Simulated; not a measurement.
Program: an electronic-structure code. Geometries: PBE0-D4/def2-TZVP. ΔE: electronic, gas phase. CBS: MP2 limit from def2 TZ/QZ plus the TZ coupled-cluster correction, frozen cores. DFT in def2-TZVPP. One conformer a species, not always the lowest.

Reaction (substitution at a C–C bond): `CCC(C)N` + `F[C]1(S)[NH][AlH]1` → `CS[C]1(F)[NH][AlH]1` + `CC(C)N`

`CCC(C)N`:

Cartesian coordinates in Å:
```
C 0.859 -1.769 -0.271
C 0.779 -0.260 -0.412
C -0.289 0.394 0.468
C -0.247 1.905 0.337
N -1.651 -0.058 0.216
H -0.070 -2.255 -0.583
H 1.660 -2.184 -0.886
H 1.054 -2.058 0.766
H 0.580 0.008 -1.458
H 1.752 0.180 -0.164
H -0.066 0.134 1.511
H -0.477 2.206 -0.691
H 0.743 2.296 0.583
H -0.983 2.368 0.995
H -1.916 0.153 -0.741
H -1.729 -1.061 0.330
```

`F[C]1(S)[NH][AlH]1`:

```xyz
8

F     0.061    1.660    0.611
C     0.185    0.386    0.065
S     1.494    0.427   -1.177
N    -1.049   -0.137   -0.450
Al   -0.608   -1.164    0.888
H     2.431    0.982   -0.393
H    -1.477    0.264   -1.273
H    -1.036   -2.418    1.729
```

`CS[C]1(F)[NH][AlH]1`:

Z-matrix (Å, degrees):
```
C
S 1 1.804
H 1 1.092 2 111.4
H 1 1.090 2 106.9 3 -118.4
H 1 1.090 2 110.6 3 123.1
C 2 1.778 1 101.4 3 -63.8
N 6 1.446 2 119.7 1 62.5
F 6 1.397 2 109.5 1 -67.7
Al 6 1.926 2 123.8 1 134.3
H 7 1.009 6 121.1 2 -62.3
H 9 1.568 6 168.0 2 83.0
```

`CC(C)N`:

Z-matrix (Å, degrees):
```
C
C 1 1.517
H 1 1.094 2 111.2
H 1 1.093 2 110.1 3 119.6
H 1 1.092 2 111.0 3 -119.9
C 2 1.517 1 111.4 3 179.9
N 2 1.458 1 108.8 3 -60.1
H 2 1.104 1 107.8 3 61.7
H 6 1.094 2 111.2 1 -179.8
H 6 1.092 2 111.0 1 -59.9
H 6 1.093 2 110.1 1 60.5
H 7 1.013 2 110.6 1 60.0
H 7 1.013 2 110.6 1 178.4
```

```csv
level,ΔE (kcal/mol)
r2SCAN0,-0.3
CCSD/CBS(def2),0.0
```

What does CCSD(T)/CBS give? (An estimate is asked.)

The calculation gave: -0.2 kcal/mol. The listed levels differ from it by -0.1, 0.2 kcal/mol.

Largest T1 diagnostic among the species: 0.015.

At CCSD(T), def2-SVP lies +2.8 kcal/mol from the extrapolated value and def2-TZVPP +0.6 kcal/mol. Leaving LDA and LC-ωPBE aside and taking each functional with its dispersion term where it has one, the values, not all of them listed here, spread over 0.9 kcal/mol, from BLYP-D4 to B97M-V. LDA lies +1.3 kcal/mol from PBE without D4.

CCSD(T)/CBS has its own doubt, a few kJ/mol and more with outer-core shells, so smaller differences from it don't rank the levels.

Wall-clock times of runs on species here (8 to 16 atoms): BLYP-D4/def2-TZVPP single point (4 runs), 1.8 to 3.4 s each; PBE0-D4/def2-TZVPP single point (4 runs), 2.2 to 4.7 s each; CCSD(T)/def2-SVP single point (4 runs), 3.2 to 8.5 s each; B97M-V/def2-TZVPP single point (4 runs), 7.5 to 16 s each; CCSD(T)/def2-TZVPP single point (4 runs), 1.7 to 11 min each; PBE0-D4/def2-TZVP vibrational analysis (4 runs), 1.7 to 5.2 min each. They ran on 2 to 4 threads of various Arm Neoverse and Intel Xeon processors. The hosts were shared, so the times are rough. The program was a development build.
